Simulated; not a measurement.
All-electron atom: Ca3+ in [Ne] 3s2 3p5.

All-electron calculation, non-relativistic Kohn-Sham, TPSS, spin-polarised, spherical densities, point nucleus; open shells are filled with parallel spins first; meta-GGA in the generalised Kohn-Sham scheme. Program: a radial shooting solver on a logarithmic mesh with Libxc functionals.

Energy parts (hartree):
| part | energy |
|---|---|
| total | -675.05847 |
| kinetic | 674.43977 |
| electron-nucleus | -1576.88839 |
| Hartree | 262.51044 |
| exchange-correlation | -35.12029 |

Orbitals (lengths in bohr, moments of r in powers of bohr):
\begin{tabular}{lrrrr}
orbital & occ. & eigenvalue (hartree) & <1/r> & <r^4> \\ \hline
1s up & 1 & -146.0937 & 19.54 & 0.0001652 \\
1s down & 1 & -146.0817 & 19.55 & 0.0001651 \\
2s up & 1 & -16.48544 & 4.016 & 0.04446 \\
2s down & 1 & -16.47703 & 4.015 & 0.04436 \\
2p up & 3 & -13.64036 & 3.938 & 0.03690 \\
2p down & 3 & -13.62649 & 3.938 & 0.03681 \\
3s up & 1 & -2.94835 & 1.234 & 3.336 \\
3s down & 1 & -2.88934 & 1.231 & 3.397 \\
3p up & 3 & -2.22544 & 1.128 & 4.741 \\
3p down & 2 & -2.17025 & 1.123 & 4.889 \\
3d up & 0 & -1.15163 & 0.8771 & 12.59 \\
3d down & 0 & -1.10825 & 0.8663 & 13.72 \\
4s up & 0 & -0.87031 & 0.4661 & 121.3 \\
4s down & 0 & -0.85792 & 0.4621 & 125.4 \\
\end{tabular}

The highest occupied level is 3p down at -59.056 eV. The spin density at the nucleus is 0.1355 e/bohr^3 (1s -0.1350, 2s 0.1285, 3s 0.1421), a Fermi contact field of 7.11 T. For comparison, the ionisation energy in NIST's Atomic Spectra Database is 67.273 eV (semi-empirical). In exact Kohn-Sham theory the highest level is minus the ionisation energy, but local and semilocal functionals leave it too shallow, through self-interaction and a potential that decays too fast; potentials with the right tail come closer.

The run behind this took 0.14 s on one thread (processor not recorded).
